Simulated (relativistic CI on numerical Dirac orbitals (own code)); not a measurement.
## Line list: Electric-dipole lines, No XLIV

Computed by Dirac-Coulomb-Breit CI, orbitals from a KLI potential per configuration, QED by a radiative potential, unscaled Slater integrals (own radial code, finite nucleus).

Configurations in the expansion (outside the closed core [Ar] 3d10): 4s²4p⁶4d¹⁰4f¹³, 4s²4p⁶4d⁹4f¹⁴, 4s²4p⁶4d¹⁰4f¹²5s, 4s²4p⁶4d¹⁰4f¹¹5s², 4s²4p⁶4d¹⁰4f¹²5p, 4s²4p⁵4d¹⁰4f¹⁴, 4s²4p⁶4d¹⁰4f¹¹5s5p, 4s²4p⁶4d¹⁰4f¹²5d, 4s²4p⁶4d⁹4f¹³5s, 4s²4p⁶4d¹⁰4f¹¹5p², 4s²4p⁶4d¹⁰4f¹¹5s5d, 4s²4p⁶4d⁹4f¹²5s², 4s4p⁶4d¹⁰4f¹⁴, 4s²4p⁶4d⁸4f¹⁴5s, 4s²4p⁶4d¹⁰4f¹²5f, 4s²4p⁶4d¹⁰4f¹¹5p5d, 4s²4p⁶4d⁹4f¹²5s5p, 4s²4p⁶4d⁹4f¹³5p, 4s²4p⁶4d¹⁰4f¹²6s, 4s²4p⁶4d⁸4f¹⁴5p, 4s²4p⁶4d¹⁰4f¹²5g, 4s²4p⁶4d¹⁰4f¹¹5d², 4s²4p⁶4d⁹4f¹²5p², 4s²4p⁶4d¹⁰4f¹²6p, 4s²4p⁶4d⁸4f¹³5s², 4s²4p⁶4d⁹4f¹³5d, 4s²4p⁵4d¹⁰4f¹²5s², 4s²4p⁶4d⁸4f¹⁴5d, 4s²4p⁶4d¹⁰4f¹²6d, 4s²4p⁵4d¹⁰4f¹³5s, 4s²4p⁵4d⁹4f¹⁴5s, 4s²4p⁶4d¹⁰4f¹²7s, 4s²4p⁶4d⁹4f¹³6s, 4p⁶4d¹⁰4f¹⁴5s. Levels of other configurations are missing.

| λ vac (nm) | Lower | Upper | A (s⁻¹) | gf | Branching (%) |
| --- | --- | --- | --- | --- | --- |
| 1.7125 | 4s²4p⁶4d¹⁰4f¹³ ²F°7/2 [1] | 4s²4p⁶4d¹⁰4f¹²5d ²F7/2 [203] | 4.79e+12 | 1.68e+00 | 85.5 |
| 1.7147 | 4s²4p⁶4d¹⁰4f¹³ ²F°7/2 [1] | 4s²4p⁶4d¹⁰4f¹²5d ²G9/2 [198] | 3.87e+12 | 1.71e+00 | 75.7 |
| 2.5018 | 4s²4p⁶4d¹⁰4f¹³ ²F°5/2 [2] | 4s²4p⁶4d⁹4f¹⁴ ²D3/2 [52] | 4.83e+12 | 1.81e+00 | 100.0 |
| 2.7690 | 4s²4p⁶4d¹⁰4f¹²5s ²H11/2 [4] | 4s²4p⁶4d⁹4f¹³5s ²G°9/2 [326] | 5.81e+12 | 6.67e+00 | 95.6 |
| 2.7708 | 4s²4p⁶4d¹⁰4f¹²5s ⁴H13/2 [3] | 4s²4p⁶4d⁹4f¹³5s ⁴G°11/2 [322] | 5.74e+12 | 7.93e+00 | 93.8 |
| 2.7769 | 4s²4p⁶4d¹⁰4f¹²5s ²F7/2 [6] | 4s²4p⁶4d⁹4f¹³5s ²D°5/2 [329] | 4.07e+12 | 2.82e+00 | 83.4 |
| 2.7779 | 4s²4p⁶4d¹⁰4f¹²5s ⁴F9/2 [5] | 4s²4p⁶4d⁹4f¹³5s ⁴D°7/2 [324] | 3.81e+12 | 3.52e+00 | 79.1 |
| 2.8220 | 4s²4p⁶4d¹⁰4f¹³ ²F°7/2 [1] | 4s²4p⁶4d⁹4f¹⁴ ²D5/2 [46] | 3.34e+12 | 2.39e+00 | 96.0 |
| 2.8292 | 4s²4p⁶4d¹⁰4f¹²5s ⁴H9/2 [10] | 4s²4p⁶4d⁹4f¹³5s ²G°7/2 [373] | 2.58e+12 | 2.48e+00 | 67.6 |
| 2.8318 | 4s²4p⁶4d¹⁰4f¹²5s ⁴H11/2 [11] | 4s²4p⁶4d⁹4f¹³5s ²G°9/2 [371] | 2.39e+12 | 2.87e+00 | 63.7 |
| 2.8737 | 4s²4p⁶4d¹⁰4f¹²5s ²D5/2 [7] | 4s²4p⁶4d⁹4f¹³5s ²D°5/2 [294] | 3.11e+12 | 2.31e+00 | 90.9 |
| 2.8867 | 4s²4p⁶4d¹⁰4f¹²5s ²F7/2 [6] | 4s²4p⁶4d⁹4f¹³5s ²F°7/2 [245] | 2.27e+12 | 2.27e+00 | 91.5 |
| 2.8887 | 4s²4p⁶4d¹⁰4f¹²5s ⁴F9/2 [5] | 4s²4p⁶4d⁹4f¹³5s ⁴F°9/2 [234] | 2.39e+12 | 2.99e+00 | 93.7 |
| 2.8951 | 4s²4p⁶4d¹⁰4f¹²5s ⁴H13/2 [3] | 4s²4p⁶4d⁹4f¹³5s ⁴H°13/2 [225] | 1.04e+12 | 1.83e+00 | 91.9 |
| 4.1856 | 4s²4p⁶4d¹⁰4f¹²5p ²I°13/2 [28] | 4s²4p⁶4d¹⁰4f¹²5d ²I13/2 [141] | 1.38e+12 | 5.09e+00 | 59.9 |
| 4.1920 | 4s²4p⁶4d¹⁰4f¹²5p ²G°9/2 [30] | 4s²4p⁶4d¹⁰4f¹²5d ²H11/2 [143] | 1.74e+12 | 5.51e+00 | 74.9 |
| 4.2173 | 4s²4p⁶4d¹⁰4f¹²5p ⁴I°11/2 [34] | 4s²4p⁶4d¹⁰4f¹²5d ⁴K13/2 [159] | 2.24e+12 | 8.35e+00 | 97.3 |
| 4.2224 | 4s²4p⁶4d¹⁰4f¹²5p ²I°13/2 [28] | 4s²4p⁶4d¹⁰4f¹²5d ²K15/2 [136] | 2.25e+12 | 9.61e+00 | 97.6 |
| 4.2317 | 4s²4p⁶4d¹⁰4f¹²5p ²K°13/2 [42] | 4s²4p⁶4d¹⁰4f¹²5d ²L15/2 [190] | 1.64e+12 | 7.04e+00 | 89.0 |
| 4.9554 | 4s²4p⁶4d¹⁰4f¹²5s ²I13/2 [18] | 4s²4p⁶4d¹⁰4f¹²5p ²I°13/2 [86] | 8.50e+11 | 4.38e+00 | 63.6 |
| 4.9742 | 4s²4p⁶4d¹⁰4f¹²5s ⁴H13/2 [3] | 4s²4p⁶4d¹⁰4f¹²5p ⁴H°13/2 [57] | 8.08e+11 | 4.20e+00 | 62.4 |
| 4.9778 | 4s²4p⁶4d¹⁰4f¹²5s ²H11/2 [4] | 4s²4p⁶4d¹⁰4f¹²5p ⁴G°11/2 [60] | 4.30e+11 | 1.92e+00 | 33.0 |
| 4.9826 | 4s²4p⁶4d¹⁰4f¹²5s ⁴F9/2 [5] | 4s²4p⁶4d¹⁰4f¹²5p ⁴G°11/2 [60] | 7.09e+11 | 3.17e+00 | 54.4 |
| 4.9863 | 4s²4p⁶4d¹⁰4f¹²5s ²I11/2 [19] | 4s²4p⁶4d¹⁰4f¹²5p ²I°11/2 [84] | 9.52e+11 | 4.26e+00 | 74.4 |
| 4.9899 | 4s²4p⁶4d¹⁰4f¹²5s ²D5/2 [7] | 4s²4p⁶4d¹⁰4f¹²5p ²F°7/2 [63] | 1.16e+12 | 3.45e+00 | 87.9 |
| 4.9964 | 4s²4p⁶4d¹⁰4f¹²5s ⁴H9/2 [10] | 4s²4p⁶4d¹⁰4f¹²5p ⁴H°11/2 [69] | 5.49e+11 | 2.47e+00 | 42.7 |
| 4.9994 | 4s²4p⁶4d¹⁰4f¹²5s ⁴P5/2 [16] | 4s²4p⁶4d¹⁰4f¹²5p ⁴D°7/2 [83] | 1.16e+12 | 3.47e+00 | 88.5 |
| 5.0120 | 4s²4p⁶4d¹⁰4f¹²5s ²H11/2 [4] | 4s²4p⁶4d¹⁰4f¹²5p ⁴H°13/2 [57] | 4.84e+11 | 2.55e+00 | 37.4 |
| 5.0235 | 4s²4p⁶4d¹⁰4f¹²5s ⁴F9/2 [5] | 4s²4p⁶4d¹⁰4f¹²5p ²G°9/2 [56] | 6.71e+11 | 2.54e+00 | 54.0 |
| 5.0296 | 4s²4p⁶4d¹⁰4f¹²5s ²F7/2 [6] | 4s²4p⁶4d¹⁰4f¹²5p ²D°5/2 [59] | 1.15e+12 | 2.62e+00 | 95.4 |
| 5.0314 | 4s²4p⁶4d¹⁰4f¹²5s ²G9/2 [13] | 4s²4p⁶4d¹⁰4f¹²5p ²I°11/2 [72] | 9.34e+11 | 4.25e+00 | 72.7 |
| 5.0347 | 4s²4p⁶4d¹⁰4f¹²5s ⁴H9/2 [10] | 4s²4p⁶4d¹⁰4f¹²5p ⁴G°9/2 [67] | 6.54e+11 | 2.49e+00 | 53.4 |
| 5.0410 | 4s²4p⁶4d¹⁰4f¹²5s ²F7/2 [6] | 4s²4p⁶4d¹⁰4f¹²5p ²F°7/2 [58] | 8.08e+11 | 2.46e+00 | 66.9 |
| 5.0458 | 4s²4p⁶4d¹⁰4f¹²5s ²H9/2 [23] | 4s²4p⁶4d¹⁰4f¹²5p ²I°11/2 [90] | 1.26e+12 | 5.79e+00 | 99.1 |
| 5.0479 | 4s²4p⁶4d¹⁰4f¹²5s ²F7/2 [6] | 4s²4p⁶4d¹⁰4f¹²5p ²G°9/2 [56] | 4.90e+11 | 1.87e+00 | 39.4 |
| 5.0486 | 4s²4p⁶4d¹⁰4f¹²5s ⁴H13/2 [3] | 4s²4p⁶4d¹⁰4f¹²5p ⁴I°15/2 [53] | 1.27e+12 | 7.75e+00 | 100.0 |
| 5.0504 | 4s²4p⁶4d¹⁰4f¹²5s ⁴H11/2 [11] | 4s²4p⁶4d¹⁰4f¹²5p ⁴I°13/2 [66] | 1.26e+12 | 6.75e+00 | 99.5 |
| 5.0584 | 4s²4p⁶4d¹⁰4f¹²5s ²H11/2 [4] | 4s²4p⁶4d¹⁰4f¹²5p ⁴G°11/2 [55] | 4.96e+11 | 2.29e+00 | 40.5 |
| 5.0618 | 4s²4p⁶4d¹⁰4f¹²5s ²H11/2 [4] | 4s²4p⁶4d¹⁰4f¹²5p ²G°9/2 [54] | 1.08e+12 | 4.15e+00 | 92.7 |
| 5.0634 | 4s²4p⁶4d¹⁰4f¹²5s ⁴F9/2 [5] | 4s²4p⁶4d¹⁰4f¹²5p ⁴G°11/2 [55] | 5.74e+11 | 2.65e+00 | 46.8 |
| 5.0677 | 4s²4p⁶4d¹⁰4f¹²5s ⁴H9/2 [10] | 4s²4p⁶4d¹⁰4f¹²5p ⁴G°7/2 [65] | 9.32e+11 | 2.87e+00 | 79.5 |
| 5.0739 | 4s²4p⁶4d¹⁰4f¹²5s ²I13/2 [18] | 4s²4p⁶4d¹⁰4f¹²5p ²K°15/2 [80] | 1.25e+12 | 7.73e+00 | 100.0 |
| 5.0878 | 4s²4p⁶4d¹⁰4f¹²5s ²I11/2 [19] | 4s²4p⁶4d¹⁰4f¹²5p ²H°9/2 [79] | 1.09e+12 | 4.24e+00 | 94.1 |
| 7.3873 | 4s²4p⁶4d¹⁰4f¹²5p ⁴I°15/2 [53] | 4s²4p⁶4d¹⁰4f¹²5d ⁴K17/2 [178] | 5.97e+11 | 8.79e+00 | 99.9 |
| 13.584 | 4s²4p⁶4d¹⁰4f¹²5s ⁴H13/2 [3] | 4s²4p⁶4d¹⁰4f¹²5p ⁴G°11/2 [27] | 4.56e+10 | 1.51e+00 | 74.1 |

Terms are leading LS components. Brackets give the number of a level in order of energy, since labels repeat. The list gives strong lines, with weight on those to low levels, without lines whose two gauges differ by over a factor of 2.5, among the lowest 400 of 9997 levels, so that lines to higher ones, which can be the strongest, are missing. Levels whose partners in the same complex of configurations lie outside the list can be far off, and so can their lines. Rates are taken at the computed energies, electric ones in the length gauge.

At this charge energies of transitions that change n are usually good to better than 1 %, and those within a shell (Δn = 0) to a few per cent.

**Question.** From the table, what is the radiative lifetime of 4s²4p⁶4d¹⁰4f¹²5p ⁴H°13/2?

**Answer.** The listed rates from this level add up to about 1.29e+12 s⁻¹, 100 % of its decay; with all channels τ = 7.73e-13 s.

LS names give the leading component of a level, which can be under half, so a name can repeat, a term be missing and a line seem to break the LS rules.

The calculation behind this needed 16 s (wall time) on one thread (processor not recorded).
